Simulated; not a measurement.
Ideal-gas functions of `[NH2][Sn]([NH2])([Cl])[Cl]` at 600 K and 1 bar, from a frequency run at PBE0-D4/def2-TZVP.

Molar mass 221.66 g/mol, point group C2 (symmetry number 2), electronic degeneracy 1, moments of inertia 253.618, 340.575, 412.593 u Å². Harmonic wavenumbers (cm⁻¹, unscaled): 92, 119, 131, 146, 147, 159, 240, 366, 377, 556, 558, 662, 671, 873, 883, 1561, 1563, 3543, 3544, 3643, 3644.

Use S(trans) = R[1.5 ln M + 2.5 ln T − 1.1517]; rotational temperatures θ = 24.2544 K / I; S(rot) = R[ln(√π/σ · √(T³/θAθBθC)) + 1.5]; for each mode x = 1.438777 ν̃/T, S = R[x/(eˣ − 1) − ln(1 − e⁻ˣ)] and H = RT x/(eˣ − 1); 1 cm⁻¹ = 0.0119627 kJ/mol; R = 8.31446 J/(mol·K).

Q: By hand: the entropy, in J/(mol·K).

A: Translation 190.8. Rotation: θ = 0.0956, 0.0712, 0.0588 K, giving 123.8. Vibration, mode by mode: 20.90, 18.77, 17.98, 17.08, 17.03, 16.38, 13.02, 9.66, 9.43, 6.51, 6.49, 5.29, 5.20, 3.54, 3.47, 0.95, 0.95, 0.02, 0.02, 0.01, 0.01, in all 172.7. Electronic 0.0. Sum 487.3 J/(mol·K).

Q: By hand: H − E and G − E in kJ/mol, counted from the electronic energy.

A: Zero-point energy ½ × 23478 × 0.0119627 = 140.4; thermal vibration 48.0; translation, rotation and pV give 4 RT = 20.0. H − E = 208.4 kJ/mol, and G − E = 208.4 − 600 × 487.3/1000 = -84.0 kJ/mol.

Vibration gives 35 % of the entropy, 91.8 J/(mol·K) of it from the modes under 150 cm⁻¹: soft modes count most, and the harmonic formula is weakest for them. The sum counts one conformer and one mirror image; others add a mixing term.

Wall-clock times of runs on this molecule (9 atoms): PBE0-D4/def2-TZVP relaxation, 2 min; PBE0-D4/def2-TZVP vibrational analysis, 8.9 min. They ran on 4 threads of AMD EPYC. The hosts were shared, so the times are rough. The program was a development build.
